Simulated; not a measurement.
Level of theory: the program with PBE0-D3(BJ)/def2-TZVP. In this run the bonds changed from the drawn structure B[C][SiH3]. No frequencies were computed at this level; a stability line speaks of the orbitals, not of the geometry.

Input:
```yaml
crystal:
  periodic: [false, false, false]
  atoms:
    - { symbol: B, position_ang: [1.63325, -0.179909, -0.010059] }
    - { symbol: C, position_ang: [0.312866, -0.8422, -0.540919] }
    - { symbol: Si, position_ang: [-1.224866, 0.049072, -0.026814] }
    - { symbol: H, position_ang: [2.268487, -0.771902, 0.80584] }
    - { symbol: H, position_ang: [2.092238, 0.812432, -0.477158] }
    - { symbol: H, position_ang: [-1.063496, 1.513541, -0.015772] }
    - { symbol: H, position_ang: [-2.292829, -0.235221, -1.01214] }
    - { symbol: H, position_ang: [-1.72565, -0.345814, 1.277022] }
basis:
  gaussian: { orbitals: def2-tzvp }
hamiltonian:
  xc: pbe0
  dispersion: d3bj
relax:
  max_steps: 150
```

Output:

```
[...]
reference -9664.44022701 eV, -355.1616275498 hartree; 15, 15 occupied and 114, 114 virtual orbitals, 837 factors
relax step  14: F+E_penalty+E_count = -9664.55474081 eV  Δ(F+E_penalty+E_count) = -2.875e-1 eV  max|allowed force component| = 1.282e0 eV/Å  Δτ_max = 0.1996 Å  (29 SCF iters, accepted)
these checks for a lower state are left out or cut short: starts, cluster_reference, orbital_swaps, neighbouring_geometries, increment
837 factors; their error is unknown
mean field -9664.96711011 eV, -355.1809901467 hartree, gradient 1.4e-5 eV, S^2 0.000000; 0 other end points of the search recorded, 0 dependent functions left out
reference -9664.96714470 eV, -355.1809914175 hartree; 15, 15 occupied and 114, 114 virtual orbitals, 837 factors
relax step  15: F+E_penalty+E_count = -9665.08006339 eV  Δ(F+E_penalty+E_count) = -5.253e-1 eV  max|allowed force component| = 1.262e0 eV/Å  Δτ_max = 0.1950 Å  (35 SCF iters, accepted)
these checks for a lower state are left out or cut short: starts, cluster_reference, orbital_swaps, neighbouring_geometries, increment
837 factors; their error is unknown
mean field -9665.19365454 eV, -355.1893155007 hartree, gradient 8.2e-6 eV, S^2 0.000000; 0 other end points of the search recorded, 0 dependent functions left out
reference -9665.19368900 eV, -355.1893167670 hartree; 15, 15 occupied and 114, 114 virtual orbitals, 837 factors
relax step  16: F+E_penalty+E_count = -9665.31157297 eV  Δ(F+E_penalty+E_count) = -2.315e-1 eV  max|allowed force component| = 1.777e0 eV/Å  Δτ_max = 0.1880 Å  (29 SCF iters, accepted)
these checks for a lower state are left out or cut short: starts, cluster_reference, orbital_swaps, neighbouring_geometries, increment
837 factors; their error is unknown
mean field evaluation 128: about -9665.2954 eV, gradient 1.5e-3 eV
mean field -9665.29536489 eV, -355.1930532870 hartree, gradient 7.7e-6 eV, S^2 0.000000; 0 other end points of the search recorded, 0 dependent functions left out
reference -9665.29539927 eV, -355.1930545505 hartree; 15, 15 occupied and 114, 114 virtual orbitals, 837 factors
relax step  17: F+E_penalty+E_count = -9665.41632313 eV  Δ(F+E_penalty+E_count) = -1.048e-1 eV  max|allowed force component| = 1.069e0 eV/Å  Δτ_max = 0.1258 Å  (29 SCF iters, accepted)
these checks for a lower state are left out or cut short: starts, cluster_reference, orbital_swaps, neighbouring_geometries, increment
837 factors; their error is unknown
mean field -9665.38799475 eV, -355.1964573718 hartree, gradient 2.1e-5 eV, S^2 0.000000; 0 other end points of the search recorded, 0 dependent functions left out
reference -9665.38802903 eV, -355.1964586315 hartree; 15, 15 occupied and 114, 114 virtual orbitals, 837 factors
relax step  18: F+E_penalty+E_count = -9665.51146361 eV  Δ(F+E_penalty+E_count) = -9.514e-2 eV  max|allowed force component| = 5.091e-1 eV/Å  Δτ_max = 0.2000 Å  (28 SCF iters, accepted)
these checks for a lower state are left out or cut short: starts, cluster_reference, orbital_swaps, neighbouring_geometries, increment
837 factors; their error is unknown
mean field -9665.42501161 eV, -355.1978177161 hartree, gradient 1.3e-5 eV, S^2 0.000000; 0 other end points of the search recorded, 0 dependent functions left out
reference -9665.42504580 eV, -355.1978189728 hartree; 15, 15 occupied and 114, 114 virtual orbitals, 837 factors
relax step  19: F+E_penalty+E_count = -9665.54900237 eV  Δ(F+E_penalty+E_count) = -3.754e-2 eV  max|allowed force component| = 8.347e-1 eV/Å  Δτ_max = 0.1952 Å  (37 SCF iters, accepted)
these checks for a lower state are left out or cut short: starts, cluster_reference, orbital_swaps, neighbouring_geometries, increment
837 factors; their error is unknown
mean field -9665.51049483 eV, -355.2009591667 hartree, gradient 1.6e-5 eV, S^2 0.000000; 0 other end points of the search recorded, 0 dependent functions left out
reference -9665.51052889 eV, -355.2009604184 hartree; 15, 15 occupied and 114, 114 virtual orbitals, 837 factors
relax step  20: F+E_penalty+E_count = -9665.63558405 eV  Δ(F+E_penalty+E_count) = -8.658e-2 eV  max|allowed force component| = 3.352e-1 eV/Å  Δτ_max = 0.2000 Å  (30 SCF iters, accepted)
these checks for a lower state are left out or cut short: starts, cluster_reference, orbital_swaps, neighbouring_geometries, increment
837 factors; their error is unknown
mean field -9665.50723306 eV, -355.2008392990 hartree, gradient 1.9e-5 eV, S^2 0.000000; 0 other end points of the search recorded, 0 dependent functions left out
reference -9665.50726678 eV, -355.2008405380 hartree; 15, 15 occupied and 114, 114 virtual orbitals, 837 factors
relax step  21: F+E_penalty+E_count = -9665.63290682 eV  Δ(F+E_penalty+E_count) = +2.677e-3 eV  max|allowed force component| = 1.122e0 eV/Å  Δτ_max = 0.1950 Å  (30 SCF iters, rejected (line search))
these checks for a lower state are left out or cut short: starts, cluster_reference, orbital_swaps, neighbouring_geometries, increment
837 factors; their error is unknown
mean field evaluation 160: about -9665.4542 eV, gradient 4.0e0 eV
mean field -9665.54046783 eV, -355.2020606541 hartree, gradient 1.9e-5 eV, S^2 0.000000; 0 other end points of the search recorded, 0 dependent functions left out
reference -9665.54050169 eV, -355.2020618983 hartree; 15, 15 occupied and 114, 114 virtual orbitals, 837 factors
relax step  22: F+E_penalty+E_count = -9665.66611470 eV  Δ(F+E_penalty+E_count) = -3.053e-2 eV  max|allowed force component| = 1.147e-1 eV/Å  Δτ_max = 0.0971 Å  (30 SCF iters, accepted)
these checks for a lower state are left out or cut short: starts, cluster_reference, orbital_swaps, neighbouring_geometries, increment
837 factors; their error is unknown
mean field -9665.56252743 eV, -355.2028713294 hartree, gradient 1.7e-5 eV, S^2 0.000000; 0 other end points of the search recorded, 0 dependent functions left out
reference -9665.56256108 eV, -355.2028725662 hartree; 15, 15 occupied and 114, 114 virtual orbitals, 837 factors
relax step  23: F+E_penalty+E_count = -9665.68871843 eV  Δ(F+E_penalty+E_count) = -2.260e-2 eV  max|allowed force component| = 1.442e-1 eV/Å  Δτ_max = 0.1000 Å  (29 SCF iters, accepted)
these checks for a lower state are left out or cut short: starts, cluster_reference, orbital_swaps, neighbouring_geometries, increment
837 factors; their error is unknown
mean field -9665.58808364 eV, -355.2038105030 hartree, gradient 9.9e-6 eV, S^2 0.000000; 0 other end points of the search recorded, 0 dependent functions left out
reference -9665.58811698 eV, -355.2038117283 hartree; 15, 15 occupied and 114, 114 virtual orbitals, 837 factors
relax step  24: F+E_penalty+E_count = -9665.71517179 eV  Δ(F+E_penalty+E_count) = -2.645e-2 eV  max|allowed force component| = 2.116e-1 eV/Å  Δτ_max = 0.1464 Å  (30 SCF iters, accepted)
these checks for a lower state are left out or cut short: starts, cluster_reference, orbital_swaps, neighbouring_geometries, increment
837 factors; their error is unknown
mean field -9665.61487722 eV, -355.2047951489 hartree, gradient 1.3e-5 eV, S^2 0.000000; 0 other end points of the search recorded, 0 dependent functions left out
reference -9665.61491032 eV, -355.2047963651 hartree; 15, 15 occupied and 114, 114 virtual orbitals, 837 factors
relax step  25: F+E_penalty+E_count = -9665.74341782 eV  Δ(F+E_penalty+E_count) = -2.825e-2 eV  max|allowed force component| = 1.463e-1 eV/Å  Δτ_max = 0.2000 Å  (30 SCF iters, accepted)
these checks for a lower state are left out or cut short: starts, cluster_reference, orbital_swaps, neighbouring_geometries, increment
837 factors; their error is unknown
mean field evaluation 192: about -9665.6251 eV, gradient 1.9e-3 eV
mean field -9665.62508326 eV, -355.2051702139 hartree, gradient 2.1e-5 eV, S^2 0.000000; 0 other end points of the search recorded, 0 dependent functions left out
reference -9665.62511629 eV, -355.2051714275 hartree; 15, 15 occupied and 114, 114 virtual orbitals, 837 factors
relax step  26: F+E_penalty+E_count = -9665.75453689 eV  Δ(F+E_penalty+E_count) = -1.112e-2 eV  max|allowed force component| = 3.395e-1 eV/Å  Δτ_max = 0.1583 Å  (30 SCF iters, accepted)
these checks for a lower state are left out or cut short: starts, cluster_reference, orbital_swaps, neighbouring_geometries, increment
837 factors; their error is unknown
mean field -9665.62129640 eV, -355.2050310493 hartree, gradient 1.1e-5 eV, S^2 0.000000; 0 other end points of the search recorded, 0 dependent functions left out
reference -9665.62132935 eV, -355.2050322601 hartree; 15, 15 occupied and 114, 114 virtual orbitals, 837 factors
relax step  27: F+E_penalty+E_count = -9665.75112406 eV  Δ(F+E_penalty+E_count) = +3.413e-3 eV  max|allowed force component| = 5.906e-1 eV/Å  Δτ_max = 0.1972 Å  (28 SCF iters, rejected (line search))
these checks for a lower state are left out or cut short: starts, cluster_reference, orbital_swaps, neighbouring_geometries, increment
837 factors; their error is unknown
mean field -9665.63579686 eV, -355.2055639315 hartree, gradient 1.7e-5 eV, S^2 0.000000; 0 other end points of the search recorded, 0 dependent functions left out
reference -9665.63582979 eV, -355.2055651414 hartree; 15, 15 occupied and 114, 114 virtual orbitals, 837 factors
relax step  28: F+E_penalty+E_count = -9665.76580931 eV  Δ(F+E_penalty+E_count) = -1.127e-2 eV  max|allowed force component| = 1.438e-1 eV/Å  Δτ_max = 0.0986 Å  (30 SCF iters, accepted)
these checks for a lower state are left out or cut short: starts, cluster_reference, orbital_swaps, neighbouring_geometries, increment
837 factors; their error is unknown
mean field -9665.63992444 eV, -355.2057156172 hartree, gradient 1.6e-5 eV, S^2 0.000000; 0 other end points of the search recorded, 0 dependent functions left out
reference -9665.63995730 eV, -355.2057168248 hartree; 15, 15 occupied and 114, 114 virtual orbitals, 837 factors
relax step  29: F+E_penalty+E_count = -9665.77002136 eV  Δ(F+E_penalty+E_count) = -4.212e-3 eV  max|allowed force component| = 8.588e-2 eV/Å  Δτ_max = 0.0989 Å  (29 SCF iters, accepted)
these checks for a lower state are left out or cut short: starts, cluster_reference, orbital_swaps, neighbouring_geometries, increment
837 factors; their error is unknown
mean field -9665.64123394 eV, -355.2057637404 hartree, gradient 1.3e-5 eV, S^2 0.000000; 0 other end points of the search recorded, 0 dependent functions left out
reference -9665.64126679 eV, -355.2057649475 hartree; 15, 15 occupied and 114, 114 virtual orbitals, 837 factors
relax step  30: F+E_penalty+E_count = -9665.77124703 eV  Δ(F+E_penalty+E_count) = -1.226e-3 eV  max|allowed force component| = 9.133e-2 eV/Å  Δτ_max = 0.0229 Å  (29 SCF iters, accepted)
these checks for a lower state are left out or cut short: starts, cluster_reference, orbital_swaps, neighbouring_geometries, increment
837 factors; their error is unknown
mean field evaluation 224: about -9665.6113 eV, gradient 3.3e-3 eV
mean field -9665.64241379 eV, -355.2058070991 hartree, gradient 1.3e-5 eV, S^2 0.000000; 0 other end points of the search recorded, 0 dependent functions left out
reference -9665.64244660 eV, -355.2058083049 hartree; 15, 15 occupied and 114, 114 virtual orbitals, 837 factors
relax step  31: F+E_penalty+E_count = -9665.77238414 eV  Δ(F+E_penalty+E_count) = -1.137e-3 eV  max|allowed force component| = 9.473e-3 eV/Å  Δτ_max = 0.0272 Å  (30 SCF iters, accepted)
these checks for a lower state are left out or cut short: starts, cluster_reference, orbital_swaps, neighbouring_geometries, increment
837 factors; their error is unknown
mean field -9665.64252675 eV, -355.2058112504 hartree, gradient 1.3e-5 eV, S^2 0.000000; 0 other end points of the search recorded, 0 dependent functions left out
reference -9665.64255955 eV, -355.2058124556 hartree; 15, 15 occupied and 114, 114 virtual orbitals, 837 factors
relax step  32: F+E_penalty+E_count = -9665.77244002 eV  Δ(F+E_penalty+E_count) = -5.588e-5 eV  max|allowed force component| = 1.187e-2 eV/Å  Δτ_max = 0.0190 Å  (29 SCF iters, accepted)
these checks for a lower state are left out or cut short: starts, cluster_reference, orbital_swaps, neighbouring_geometries, increment
837 factors; their error is unknown
mean field -9665.64254816 eV, -355.2058120370 hartree, gradient 2.5e-5 eV, S^2 0.000000; 0 other end points of the search recorded, 0 dependent functions left out
reference -9665.64258096 eV, -355.2058132423 hartree; 15, 15 occupied and 114, 114 virtual orbitals, 837 factors
relax step  33: F+E_penalty+E_count = -9665.77245745 eV  Δ(F+E_penalty+E_count) = -1.742e-5 eV  max|allowed force component| = 5.574e-3 eV/Å  Δτ_max = 0.0026 Å  (23 SCF iters, accepted)
837 factors; their error is unknown
mean field evaluation 256: about -9665.6425 eV, gradient 4.1e-4 eV
mean field -9665.64254816 eV, -355.2058120370 hartree, gradient 2.5e-5 eV, S^2 0.000000; 1 other end points of the search recorded, 0 dependent functions left out
reference -9665.64258096 eV, -355.2058132423 hartree; 15, 15 occupied and 114, 114 virtual orbitals, 837 factors
Total energy: -9665.77249025 eV, -355.2105873206 hartree
Atom 0 at     1.450850    -0.494563     0.403255 Å, force     0.000951    -0.001227     0.001667 eV/Å
Atom 1 at     0.831061     0.243529    -0.562516 Å, force    -0.000851     0.004070    -0.005574 eV/Å
Atom 2 at    -0.950177     0.180735    -0.048511 Å, force     0.001082    -0.000228     0.000117 eV/Å
Atom 3 at     1.880753    -1.145204     1.282033 Å, force     0.000404    -0.000348     0.000350 eV/Å
Atom 4 at     1.130433     0.784231    -1.447222 Å, force    -0.001339    -0.002216     0.003497 eV/Å
Atom 5 at    -1.500819     1.530551     0.248996 Å, force     0.000165    -0.000241    -0.000413 eV/Å
Atom 6 at    -1.812608    -0.463864    -1.075359 Å, force     0.000149     0.000360     0.000083 eV/Å
Atom 7 at    -1.029493    -0.635416     1.199325 Å, force    -0.000560    -0.000171     0.000274 eV/Å
Dipole moment:     0.155012    -0.041221     0.025625 e Å
```

Cost: roughly 70 core-seconds.
